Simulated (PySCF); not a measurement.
## How the electrostatic solvation energy scales with the dielectric constant

System: BiCl$_{3}$, singlet, at a GFN2-xTB geometry (such geometries of metal compounds can be far from the true shape) (core potentials on Bi). Level: PySCF with B3LYP/def2-SVP. Sums are taken with unrounded values, so a last digit can differ.

IEF-PCM at a fixed geometry gives E(solvent) - E(gas) = -9.57 kcal/mol in 2-propanol (ε = 19.264). Other solvents: dichloromethane (ε = 8.93), tetrahydrofuran (ε = 7.4257).

### Question
Estimate the other solvents by scaling with f(ε) = (ε - 1)/(2ε + 1) (Onsager, for a dipole).

### Answer
f = 0.4621 for 2-propanol; each estimate is -9.57 × f(ε)/0.4621.
| solvent | f(ε) | estimate (kcal/mol) | IEF-PCM run (kcal/mol) |
|---|---|---|---|
| dichloromethane | 0.4205 | -8.70 | -8.52 |
| tetrahydrofuran | 0.4054 | -8.39 | -8.15 |
The scaling leaves out higher multipoles, the cavity's shape and the solute's polarisation. Cavity and dispersion terms are in neither column.
